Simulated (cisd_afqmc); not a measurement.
Input (AFQMC/CISD/cc-pVTZ; cisd_afqmc is a phaseless AFQMC code with CISD trial states that reads the integrals written by the unnamed code):

Unnamed-code input:
```python
import cisd_afqmc

open("ham.yaml", "w").write("""\
crystal:
  periodic: [false, false, false]
  atoms:
    - {symbol: H, position_ang: [0.73996421, 0.47232659, 1.65674594]}
    - {symbol: H, position_ang: [0.57476470, 0.41841838, 0.78166348]}
    - {symbol: N, position_ang: [-0.04714283, -0.00819603, -0.32017678]}
    - {symbol: H, position_ang: [-1.01842131, 0.19026243, -0.03666634]}
    - {symbol: H, position_ang: [0.03369222, -1.02363516, -0.16050564]}
basis:
  gaussian:
    orbitals: cc-pVTZ
magnetization: {spin_polarized: true, initial_magnetization: 1}
correlation: {method: ccsd, electrons: outside_noble_gas, hamiltonian_folder: ham}
""")
rep = cisd_afqmc.dft("ham.yaml")
e_ccsd = rep["correlation"]["coupled_cluster"]["energy"]["hartree"]
out = cisd_afqmc.run("ham", e_ccsd, trial="CISD", walkers=2000, populations=1, threads=12, dt=0.005, steps=40, early=24, settle=10, least=100,
    cut=5e-5, rank_cut=2e-4, target=0.0004, seconds=1000, seed=4, memory=62639, gpu=True)
```

Output:

```
orbitals 85, occupied [5, 4], factors 390 of 481, rank of the doubles 303 of 724
E(HF) = -56.681391
E(CCSD) on the cut factors = -56.941447, shift to the whole factors -0.000016
Energy of the trial state on the determinant = -56.941399
  tau behind 7.2 of longer steps, mean of the populations' last blocks
   2.0  -56.95037
   4.0  -56.94958
   6.0  -56.95065
   8.0  -56.95028
  10.0  -56.95043
  12.0  -56.95039
  14.0  -56.95081
  16.0  -56.95129
  18.0  -56.95084
  20.0  -56.95005
  22.0  -56.95044
blocks 100 (0 outliers left out), error by blocks joined: 1: 0.00008, 2: 0.00010, 4: 0.00012, 8: 0.00016
E(AFQMC/CISD) = -56.95048 +/- 0.00016
```

The determinant is spin-contaminated: <S^2> is 0.79, 0.04 over the pure value.

The error still grows at the longest joins of blocks, or few joins were possible, so the printed bar may be too narrow.
